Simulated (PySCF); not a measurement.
# First hyperpolarisability: 4-ethylbenzaldehyde (SMILES CCc1ccc(C=O)cc1)

Geometry:
```json
{"atom": "C1", "x (Å)": "2.883", "y (Å)": "0.688", "z (Å)": "0.244"}
{"atom": "C2", "x (Å)": "2.010", "y (Å)": "-0.202", "z (Å)": "-0.639"}
{"atom": "C3", "x (Å)": "0.552", "y (Å)": "-0.110", "z (Å)": "-0.281"}
{"atom": "C4", "x (Å)": "0.020", "y (Å)": "-0.896", "z (Å)": "0.755"}
{"atom": "C5", "x (Å)": "-1.312", "y (Å)": "-0.785", "z (Å)": "1.124"}
{"atom": "C6", "x (Å)": "-2.149", "y (Å)": "0.121", "z (Å)": "0.461"}
{"atom": "C7", "x (Å)": "-3.569", "y (Å)": "0.242", "z (Å)": "0.849"}
{"atom": "O8", "x (Å)": "-4.099", "y (Å)": "-0.394", "z (Å)": "1.725"}
{"atom": "C9", "x (Å)": "-1.630", "y (Å)": "0.908", "z (Å)": "-0.571"}
{"atom": "C10", "x (Å)": "-0.293", "y (Å)": "0.793", "z (Å)": "-0.937"}
{"atom": "H11", "x (Å)": "2.588", "y (Å)": "1.745", "z (Å)": "0.153"}
{"atom": "H12", "x (Å)": "3.944", "y (Å)": "0.605", "z (Å)": "-0.036"}
{"atom": "H13", "x (Å)": "2.788", "y (Å)": "0.410", "z (Å)": "1.304"}
{"atom": "H14", "x (Å)": "2.342", "y (Å)": "-1.249", "z (Å)": "-0.549"}
{"atom": "H15", "x (Å)": "2.145", "y (Å)": "0.080", "z (Å)": "-1.696"}
{"atom": "H16", "x (Å)": "0.670", "y (Å)": "-1.608", "z (Å)": "1.271"}
{"atom": "H17", "x (Å)": "-1.738", "y (Å)": "-1.394", "z (Å)": "1.925"}
{"atom": "H18", "x (Å)": "-4.148", "y (Å)": "0.995", "z (Å)": "0.252"}
{"atom": "H19", "x (Å)": "-2.285", "y (Å)": "1.613", "z (Å)": "-1.092"}
{"atom": "H20", "x (Å)": "0.106", "y (Å)": "1.409", "z (Å)": "-1.747"}
```

Theory: quadratic response CAM-B3LYP/aug-cc-pVDZ first hyperpolarisability, Taylor convention, gas phase in PySCF 2.14.0. Geometry: PBE0-D3(BJ)/def2-SVP.

Question: What is the first hyperpolarisability, and how does it disperse?

Answer: In au, Taylor convention; the vector part is βᵢ = ⅓ Σⱼ (βᵢⱼⱼ + βⱼᵢⱼ + βⱼⱼᵢ); β∥ is 3/5 of the vector part along the dipole, the dipole points from − to +:
| process | λ (nm) | β vector norm | β∥ | β HRS | depolarisation ratio |
| --- | --- | --- | --- | --- | --- |
| static β(0;0,0) | ∞ | 437.5 | 200.2 | 191.3 | 4.24 |
| second harmonic β(−2ω;ω,ω) | 1907 | 483.4 | 224.4 | 210.5 | 4.31 |
| Pockels β(−ω;ω,0) | 1907 | 452.0 | 207.8 | – | – |
| second harmonic β(−2ω;ω,ω) | 1064 | 613.9 | 293.8 | 264.8 | 4.47 |
| Pockels β(−ω;ω,0) | 1064 | 486.9 | 226.3 | – | – |

Question: Which lowest excitations, dipole and polarisabilities go with it?

Answer: S1 3.90 eV (f = 0.000); S2 4.98 eV (f = 0.013); S3 5.19 eV (f = 0.355); dipole 4.02 D; isotropic α 113.5 au static, 113.9 au at 1907 nm, 115.1 au at 1064 nm, 115.5 au at 953.5 nm, 120.6 au at 532 nm.

Timing: the PySCF run behind this (20 atoms in its input) took 1.8 min of wall time on one thread of Arm Neoverse V2, with a peak memory of 1.5 GiB. The host was shared with other jobs, which can slow a run.
